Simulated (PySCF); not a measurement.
Zero-point energy (kcal/mol) of eight halogen compounds: PBE-D3(BJ) beside PBE0-D3(BJ), computed with PySCF for isolated molecules in the bases named; differences from unrounded values. The eight are the first of their class met in an unordered collection, after screening for sound electronic states; none was chosen by its value. Each level has its own optimised geometry.

```csv
molecule,basis,PBE0-D3(BJ),PBE-D3(BJ),difference
"C4H6F2, SMILES C1(F)(F)[C@@H](C1)C",def2-SVP,59.17,57.02,-2.15
"1-bromocyclobutene (C₄H₅Br), SMILES BrC1=CCC1",def2-SVP,48.68,?,?
"trans-(1R,2R)-1-bromo-2-fluorocyclopropane (C3H4BrF), SMILES F[C@@H]1C[C@H]1Br",def2-SVP,40.34,?,?
"C4H6F2, SMILES F[C@H]1C[C@@H](F)C1",def2-SVP,60.40,58.18,-2.22
"C₂BrCl₂F, SMILES ClC(=C(Br)F)Cl",def2-SVP,10.53,9.96,-0.57
"C₄H₆F₂, SMILES F[C@@H]1[C@@H](F)CC1",def2-SVP,60.46,58.25,-2.21
"C4H7Cl, SMILES CC/C=C\Cl",def2-SVP,62.83,?,?
"3,3-difluoro-2-methylprop-1-ene (C4H6F2), SMILES C=C(C)C(F)F",def2-SVP,59.05,56.89,-2.15
```

Question: Complete the blanks. (An estimate is asked for; the answer gives what the named calculation found.)

Answer: 
- trans-(1R,2R)-1-bromo-2-fluorocyclopropane (C3H4BrF), SMILES F[C@@H]1C[C@H]1Br, PBE-D3(BJ): 38.79
- trans-(1R,2R)-1-bromo-2-fluorocyclopropane (C3H4BrF), SMILES F[C@@H]1C[C@H]1Br, difference: -1.55
- C4H7Cl, SMILES CC/C=C\Cl, PBE-D3(BJ): 60.75
- C4H7Cl, SMILES CC/C=C\Cl, difference: -2.08
- 1-bromocyclobutene (C₄H₅Br), SMILES BrC1=CCC1, PBE-D3(BJ): 46.96
- 1-bromocyclobutene (C₄H₅Br), SMILES BrC1=CCC1, difference: -1.72

PBE-D3(BJ) lies below PBE0-D3(BJ) in 8 and above it in 0 of the eight; the mean signed difference is -1.83 and the largest -2.22 kcal/mol.
